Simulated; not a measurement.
Consider the ligand exchange at a Ga–C bond: `O=[CH][GaH][F]` + `C[SeH]` → `C[Se][GaH][F]` + `C=O`.

Computed with an electronic-structure code on PBE0-D4/def2-TZVP structures; ΔE is electronic, products minus reactants. CBS: MP2 limit from def2 TZ/QZ plus the TZ coupled-cluster correction, frozen cores. This one scheme is used for every species. DFT in def2-TZVPP. For Ga, Se outer-core shells are correlated without core-valence functions, which leaves a few kJ/mol of doubt a bond. Scalar relativity is left out up to krypton. One conformer a species, not always the lowest.

| level | ΔE (kcal/mol) |
| --- | --- |
| BLYP-D4 | -29.4 |
| CAM-B3LYP-D4 | -30.4 |
| B2PLYP | -31.1 |
| PBE-QIDH | -32.9 |
| CCSD/def2-SVP | -31.8 |
| CCSD(T)/def2-SVP | -31.9 |
| CCSD/def2-TZVPP | -31.4 |
| SCS-MP2/def2-QZVPP | -32.3 |

(1) What does CCSD(T)/CBS give? (Estimate.)

Largest T1 diagnostic among the species: 0.016.

Results:

(1) The calculation gave: -32.5 kcal/mol. The listed levels differ from it by 3.1, 2.1, 1.4, -0.4, 0.7, 0.6, 1.1, 0.2 kcal/mol.

Leaving LDA and LC-ωPBE aside and taking each functional with its dispersion term where it has one, the values, not all of them listed here, spread over 3.7 kcal/mol, from BHLYP-D4 to BLYP-D4. LDA lies −0.9 kcal/mol from PBE without D4. From BLYP to BHLYP (50 % exact exchange), in def2-TZVPP and without D4, ΔE moves by −3.6 kcal/mol.

CCSD(T)/CBS has its own doubt, a few kJ/mol and more with outer-core shells, so smaller differences from it don't rank the levels.

Wall times of runs on species here (4 to 8 atoms): BLYP-D4/def2-TZVPP single point (4 runs), 0.35 to 2.3 s each on 2 to 4 threads; LC-wPBE/def2-TZVPP single point (2 runs), 2.7 to 2.9 s each on 2 to 4 threads; CCSD(T)/def2-QZVPP single point, 7 s on 2 threads; PBE0-D4/def2-TZVP vibrational analysis (4 runs), 4 s to 2.2 min each on 2 to 4 threads. The processor was Arm Neoverse V1 (where recorded). Some hosts were shared with other jobs. The program was a development build.
